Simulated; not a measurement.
Born–Oppenheimer molecular dynamics of CH₅BrZn (8 atoms, charge 0, multiplicity 1). It starts at the highest image of a converged band. Of that band: A vibrational analysis at the climbing image gives one clearly imaginary mode, 820i cm⁻¹, and a faint second one (25i cm⁻¹) that may be numerical noise or a soft torsion: probably a first-order saddle point.

The calculation used an electronic-structure code, RKS CAM-B3LYP-D4/def2-mTZVP.

```yaml
ensemble: NVE (velocity Verlet)
time_step: 0.5 fs
steps_asked: 200
starting_velocities_drawn_for: 300 K
seed: 8659
```

First frame:

```xyz
8
Properties=species:S:1:pos:R:3
Zn -0.257 -0.390 -0.348
H -0.940 -1.145 -1.654
C 0.420 0.018 1.415
H -0.712 -0.175 -2.192
Br -0.172 1.367 -2.504
H -0.294 0.637 1.957
H 1.353 0.573 1.329
H 0.603 -0.885 1.995
```

Problem. What does the run give?

Solution. The run went to its last step.

```json
{"steps done": "200", "time covered": "100 fs", "mean temperature over the second half": "445 K", "spread of the potential energy over the second half": "6.2 meV per atom", "mean potential energy of the second half above the start": "-14.0 meV per atom"}
```

The conserved energy stayed within 0.16 meV per atom of its start (net change 0.039 meV per atom), so the integration is sound. The kinetic energy rose, since the run started high on the potential surface and went downhill. It ends in pieces (BrH + CH4Zn), so much of that is their flight and rotation, not heat. A run of 0.1 ps of so small a system gives no equilibrium averages. The orbitals stay closed-shell, which can raise the energy where a bond breaks towards radicals; this wasn't checked here.

Problem. What happens to the structure?

Solution. Between its relaxed ends the band would form Zn1–Br5, H2–H4 and break Zn1–H2, H4–Br5. These pairs go: Zn1–Br5 2.78 → 3.49 Å, H2–H4 1.13 → 3.05 Å, Zn1–H2 1.66 → 1.64 Å, H4–Br5 1.66 → 1.43 Å. In the last frame they stand as before the step (other bonds may differ from the relaxed reactants and products). Also parted: Zn1–H4 1.91 → 3.76 Å. It ends as BrH + CH4Zn. Pairs count as bonded within 1.25 times the sum of covalent radii (0.12 Å more for H–H). The details hang on the random start.

Problem. How do temperature and energy run in time?

Solution. 
```json
{"time (fs)": "0.0", "T (K)": "300", "potential energy less start (eV)": "0.000", "conserved less start (meV/atom)": "0.00"}
{"time (fs)": "3.0", "T (K)": "200", "potential energy less start (eV)": "0.079", "conserved less start (meV/atom)": "0.10"}
{"time (fs)": "6.0", "T (K)": "148", "potential energy less start (eV)": "0.119", "conserved less start (meV/atom)": "0.08"}
{"time (fs)": "9.0", "T (K)": "189", "potential energy less start (eV)": "0.086", "conserved less start (meV/atom)": "0.08"}
{"time (fs)": "12.0", "T (K)": "257", "potential energy less start (eV)": "0.033", "conserved less start (meV/atom)": "0.04"}
{"time (fs)": "15.0", "T (K)": "189", "potential energy less start (eV)": "0.087", "conserved less start (meV/atom)": "0.05"}
{"time (fs)": "18.0", "T (K)": "158", "potential energy less start (eV)": "0.111", "conserved less start (meV/atom)": "0.12"}
{"time (fs)": "21.0", "T (K)": "302", "potential energy less start (eV)": "-0.002", "conserved less start (meV/atom)": "-0.02"}
{"time (fs)": "24.0", "T (K)": "192", "potential energy less start (eV)": "0.085", "conserved less start (meV/atom)": "0.11"}
{"time (fs)": "27.0", "T (K)": "173", "potential energy less start (eV)": "0.099", "conserved less start (meV/atom)": "0.05"}
{"time (fs)": "30.0", "T (K)": "191", "potential energy less start (eV)": "0.085", "conserved less start (meV/atom)": "0.08"}
{"time (fs)": "33.0", "T (K)": "258", "potential energy less start (eV)": "0.033", "conserved less start (meV/atom)": "0.02"}
{"time (fs)": "36.0", "T (K)": "227", "potential energy less start (eV)": "0.057", "conserved less start (meV/atom)": "0.06"}
{"time (fs)": "39.0", "T (K)": "223", "potential energy less start (eV)": "0.060", "conserved less start (meV/atom)": "0.10"}
{"time (fs)": "42.0", "T (K)": "348", "potential energy less start (eV)": "-0.037", "conserved less start (meV/atom)": "-0.01"}
{"time (fs)": "45.0", "T (K)": "275", "potential energy less start (eV)": "0.020", "conserved less start (meV/atom)": "0.12"}
{"time (fs)": "48.0", "T (K)": "351", "potential energy less start (eV)": "-0.040", "conserved less start (meV/atom)": "0.00"}
{"time (fs)": "51.0", "T (K)": "319", "potential energy less start (eV)": "-0.014", "conserved less start (meV/atom)": "0.10"}
{"time (fs)": "54.0", "T (K)": "373", "potential energy less start (eV)": "-0.056", "conserved less start (meV/atom)": "0.03"}
{"time (fs)": "57.0", "T (K)": "400", "potential energy less start (eV)": "-0.077", "conserved less start (meV/atom)": "0.05"}
{"time (fs)": "60.0", "T (K)": "403", "potential energy less start (eV)": "-0.080", "conserved less start (meV/atom)": "0.04"}
{"time (fs)": "63.0", "T (K)": "372", "potential energy less start (eV)": "-0.055", "conserved less start (meV/atom)": "0.07"}
{"time (fs)": "66.0", "T (K)": "423", "potential energy less start (eV)": "-0.095", "conserved less start (meV/atom)": "0.08"}
{"time (fs)": "69.0", "T (K)": "500", "potential energy less start (eV)": "-0.155", "conserved less start (meV/atom)": "-0.03"}
{"time (fs)": "72.0", "T (K)": "345", "potential energy less start (eV)": "-0.034", "conserved less start (meV/atom)": "0.15"}
{"time (fs)": "75.0", "T (K)": "474", "potential energy less start (eV)": "-0.135", "conserved less start (meV/atom)": "-0.01"}
{"time (fs)": "78.0", "T (K)": "466", "potential energy less start (eV)": "-0.128", "conserved less start (meV/atom)": "0.08"}
{"time (fs)": "81.0", "T (K)": "460", "potential energy less start (eV)": "-0.124", "conserved less start (meV/atom)": "0.02"}
{"time (fs)": "84.0", "T (K)": "425", "potential energy less start (eV)": "-0.096", "conserved less start (meV/atom)": "0.11"}
{"time (fs)": "87.0", "T (K)": "550", "potential energy less start (eV)": "-0.194", "conserved less start (meV/atom)": "0.00"}
{"time (fs)": "90.0", "T (K)": "497", "potential energy less start (eV)": "-0.152", "conserved less start (meV/atom)": "0.07"}
{"time (fs)": "93.0", "T (K)": "520", "potential energy less start (eV)": "-0.170", "conserved less start (meV/atom)": "0.06"}
{"time (fs)": "96.0", "T (K)": "519", "potential energy less start (eV)": "-0.170", "conserved less start (meV/atom)": "0.04"}
{"time (fs)": "99.0", "T (K)": "506", "potential energy less start (eV)": "-0.159", "conserved less start (meV/atom)": "0.08"}
```

The run took 11 min on 4 threads of Arm Neoverse N1, with other jobs on the host, peak memory 0.3 GiB.
